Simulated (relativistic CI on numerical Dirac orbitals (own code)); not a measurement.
One change at a time: At XLVIII

Base calculation: Dirac-Coulomb-Breit CI, orbitals from a KLI potential per configuration, a model potential for QED, unscaled Slater integrals.

Configuration list (outside the closed core [Ar] 3d10): 4s²4p⁶4d², 4s²4p⁶4d4f, 4s²4p⁵4d³, 4s²4p⁵4d²4f, 4s4p⁶4d³, 4s4p⁶4d²4f, 4s²4p⁶4d5s, 4s²4p⁶4f5s, 4s²4p⁶4d5p, 4s²4p⁶4f², 4s²4p⁵4f³, 4s4p⁶4f³, 4s²4p⁶4f5p, 4s²4p⁵4f²5p, 4s4p⁶4f²5p. Double excitations out of closed p, d and f shells are left out; levels of such configurations are missing from the list, as are those of other unlisted configurations, and high levels can miss mixing partners.

Variants: (1) only the first 3 configurations; (2) non-relativistic limit. Shifts of the energy above 4s²4p⁶4d² ³F2, in cm⁻¹, for the lowest level and the first level of each name with at least 55 % of one term (blank where a level changes its place among those of its configuration and J or its character, or is not in the variant):

```
          Level     Base    Δ(1)     Δ(2)
  4s²4p⁶4d² ³F2        0       0        0
  4s²4p⁶4d² ³P0    89529   +1075   -38294
  4s²4p⁶4d² ³F3   304982    -112  -304982
  4s²4p⁶4d² ³P1   358951   +2976  -307716
  4s²4p⁶4d² ¹G4   359911   +1683         
  4s²4p⁶4d² ³F4   642475    +857         
  4s²4p⁶4d² ¹S0   773350   -2751  -574313
4s²4p⁶4d4f ³H°4  2229333  -26429         
 4s²4p⁵4d³ ³P°1  2260771  -26890         
 4s²4p⁵4d³ ³I°7  2267316  -22956  -703505
```

At this charge energies of transitions that change n are usually good to better than 1 %, and those within a shell (Δn = 0) to a few per cent.

Ionisation energy from the two ground configurations alone: base 2509.83 eV. The NIST ASD value (theoretical) is 2510 eV.

LS names give the leading component of a level, which can be under half, so a name can repeat, a term be missing and a line seem to break the LS rules.

Cost: 3 timed runs behind this took 0.26 to 1.5 s of wall time each, on one thread of Arm Neoverse V1. The hosts were shared, so the times are rough.
